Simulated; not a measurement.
Values are calculated unless marked as measured or tabulated.
All-electron atom: Fm3+ in [Rn] 5f11. Code: a radial shooting solver on a logarithmic mesh with Libxc functionals. Model: scalar-relativistic Kohn-Sham, SCAN, spin-unpolarised, spherical densities, finite nucleus; meta-GGA in the generalised Kohn-Sham scheme; Fermi nuclear charge, rms radius 5.89 fm (estimated from 0.836 A^(1/3) + 0.57 fm).

Unscreened Slater integrals over Kohn-Sham orbitals (eV).

integral    value
F0(5f,5f)  23.387
F2(5f,5f)  11.584
F4(5f,5f)  7.5609
F6(5f,5f)  5.5516
F0(5f,6p)  17.985
F2(5f,6p)  7.7599
G2(5f,6p)  4.8897
G4(5f,6p)  3.6325
F0(5f,6s)  20.964
G3(5f,6s)  6.3745
F0(5f,5d)  27.066
F2(5f,5d)  13.002
F4(5f,5d)  8.4419
G1(5f,5d)  15.625
G3(5f,5d)  9.6828
G5(5f,5d)  6.9236
F0(6p,6p)  15.753
F2(6p,6p)  8.6624
F0(6p,6s)  17.283
G1(6p,6s)  10.602
F0(6p,5d)  19.271
F2(6p,5d)  6.2314
G1(6p,5d)  1.7168
G3(6p,5d)  1.6538
F0(6s,6s)  19.632
F0(6s,5d)  23.163
G2(6s,5d)  3.8864
F0(5d,5d)  33.023
F2(5d,5d)  17.463
F4(5d,5d)  11.927

Derived for the open shells (J is the average intra-shell exchange parameter used in DFT+U). 5f: F4/F2 = 0.653, F6/F2 = 0.479, J = (286 F2 + 195 F4 + 250 F6)/6435 = 0.9596 eV.

The calculation behind this took 0.17 s (wall time) on one thread (processor not recorded).
